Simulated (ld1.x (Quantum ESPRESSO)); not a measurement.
Configuration tests for einsteinium (Es) (PAW)

einsteinium (Es), PAW, made with ld1.x (Quantum ESPRESSO) 7.5 (LDA (PZ), scalar-relativistic). Core [Xe] 4f14 5d10, reference 5f11 6s2 6p6 6d0 7s1.75 7p0.25. Waves: 6s (bound): rcut 1.90, rcutus 2.10 bohr; 7s (bound): rcut 1.90, rcutus 2.10 bohr; 6p (bound): rcut 2.15, rcutus 2.75 bohr; 7p (bound): rcut 2.15, rcutus 2.75 bohr; 6d (bound, empty): rcut 2.15, rcutus 2.85 bohr; 6d channel at 0.65 Ry: rcut 2.15, rcutus 2.85 bohr; 5f (bound): rcut 1.30, rcutus 1.70 bohr; 5f channel at 0.85 Ry: rcut 1.30, rcutus 1.70 bohr. Local part: all-electron potential smoothed inside 2.25 bohr (lloc = -1). Core correction: Bessel-smoothed model core inside 1.10 bohr. Augmentation charge: BESSEL, radius 1.45 bohr.

Energies are relative to the spin-unpolarised reference configuration 5f11 6s2 6p6 6d0 7s1.75 7p0.25; without spin polarisation the order of configurations can differ from experiment. Not all tests gave a result: test run stopped at test 4 of 9 (negative rho).

Its overlap operator is not positive definite in a basis up to 400 Ry (lowest eigenvalue p -0.28), so the file is unfit for use: the generalised eigenproblem breaks down once the basis is large enough, and its test numbers describe a broken file.

| valence configuration | charge | ΔE all-electron (eV) | error AE − PS (meV) |
| --- | --- | --- | --- |
| 5f11 6s2 6p6 6d0 7s2 7p0 | 0 | -0.834 | +0.7 |
| 5f11 6s2 6p6 6d0 7s1 7p0 | +1 | 6.102 | -4.9 |
| 5f11 6s2 6p6 6d0 7s0 7p0 | +2 | 18.847 | -14 |

Levels in the configuration 5f11 6s2 6p6 6d0 7s1 7p0:

| level | all-electron (eV) | pseudo (eV) |
| --- | --- | --- |
| 5f | -11.495 | -11.493 |
| 6s | -65.298 | -65.298 |
| 6p | -31.575 | -31.577 |
| 7s | -9.779 | -9.780 |

The ghost test of this file was not conclusive.

Timing: the calculation behind this took 3.1 s (wall time) on one thread (processor not recorded).
